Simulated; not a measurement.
The americium ion Am+, 94 electrons, occupied as [Rn] 5f6 7s2 (not the ground configuration). Method: Dirac Kohn-Sham, LDA (Slater exchange, Perdew-Wang correlation), spin-unpolarised, spherical densities, point nucleus; open shells are shared between the two j in proportion to 2j + 1; computed with a radial shooting solver on a logarithmic mesh with Libxc functionals.

Normalised radial functions P(r) = r R(r) (large component), r in bohr:

```
   r/bohr * 6s1/2 (the largest magnitude, 1.03, reaches the edge; | marks zero)
 0.001873                             |  *
 0.002198                             |  *
 0.002559                             |  *
 0.003003                             |  *
 0.003524                             |   *
 0.004135                             |   *
 0.004814                             |   *
 0.005649                             |   *
 0.006629                             |  *
 0.007779                             |  *
 0.009056                             |  *
  0.01063                             | *
  0.01247                             |*
  0.01464                             *
  0.01704                            *|
  0.01999                          *  |
  0.02346                         *   |
  0.02754                        *    |
  0.03206                        *    |
  0.03762                        *    |
  0.04415                         *   |
   0.0518                           * |
  0.06031                             *
  0.07077                             |  *
  0.08305                             |     *
  0.09746                             |      *
   0.1135                             |      *
   0.1332                             |   *
   0.1563                             *
   0.1834                       *     |
   0.2135                   *         |
   0.2505                   *         |
    0.294                      *      |
    0.345                             |*
   0.4016                             |        *
   0.4713                             |             *
   0.5531                             |             *
    0.649                             |       *
   0.7556                           * |
   0.8867               *             |
    1.041      *                      |
    1.221  *                          |
    1.422   *                         |
    1.668        *                    |
    1.958               *             |
    2.297                    *        |
    2.674                        *    |
    3.138                           * |
    3.683                            *|
    4.322                             *
    5.032                             *
    5.905                             *
    6.929                             *
    8.131                             *
    9.466                             *
    11.11                             *
```

6s1/2: eigenvalue -61.736 eV, 5 radial nodes at r = 0.0145, 0.0602, 0.155, 0.340, 0.732 bohr, <r> = 1.37 bohr, 90 % of the charge inside 1.95 bohr.

The calculation behind this took 0.3 s (wall time) on one thread of Arm Neoverse N1. The host was shared with other jobs.
